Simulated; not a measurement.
Ga(NCMe)H3 (C₂H₆GaN). Total charge 0; singlet. Geometry relaxed at r2SCAN-D4/def2-SVP.

```tsv
atom	x (Å)	y (Å)	z (Å)
Ga1	-2.3018	0.3804	0.8382
N2	-0.3297	0.0608	0.1211
C3	0.7442	-0.1195	-0.2711
C4	2.0869	-0.3457	-0.7601
H5	2.7735	0.3970	-0.3271
H6	2.1067	-0.2561	-1.8564
H7	2.4239	-1.3539	-0.4765
H8	-2.9934	-0.8255	0.1026
H9	-2.5127	1.8256	0.2547
H10	-1.9975	0.2370	2.3745
```

(1) Estimate the harmonic wavenumbers at RKS r2SCAN-D4/def2-SVP (unscaled). Is this a minimum?

Results:

(1) 21, 84, 85, 208, 380, 380, 522, 522, 738, 751, 751, 975, 1029, 1029, 1372, 1431, 1431, 1931, 1931, 1946, 2400, 3051, 3161, 3161 cm⁻¹. Yes, no mode is imaginary beyond noise. Zero-point energy 175.2 kJ/mol. Run time 42 s (4 threads of AMD EPYC 7B13 on a shared host).
